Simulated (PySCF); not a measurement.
Cost against size for one kind of job: PySCF, B3LYP/pcJ-1 indirect spin-spin coupling, non-relativistic, gas phase. Hardware: one thread of an Arm Neoverse V1, on a shared host. Times come from a shared host and carry two figures at best.

| species (SMILES) | atoms | electrons | basis functions | SCF cycles | wall time |
| --- | --- | --- | --- | --- | --- |
| O=CC(F)F | 7 | 40 | 155 | 13 | 13 s |
| CB(C)N(C)C | 18 | 48 | 282 | 12 | 68 s |
| CNBC(C)C | 18 | 48 | 282 | 14 | ? |
| CCB(N)CC | 18 | 48 | 282 | 13 | 70 s |
| [BH3-][N@@H+](C)C1CC1 | 18 | 48 | 282 | 12 | 68 s |
| [BH3-][NH2+]CCC=C | 18 | 48 | 282 | 14 | 76 s |

**Question.** Estimate the withheld figures.

**Answer.** `CNBC(C)C`: 72 s.

**Question.** With all rows, how does the wall time grow with the number of basis functions N?

**Answer.** A straight line through log(time) against log(N) has slope 2.8 between N = 155 and 282, and the rows scatter about it by a factor of about 1.0 (standard error of the fit). This is a fit to these rows, whose iteration counts differ, not the method's formal scaling.
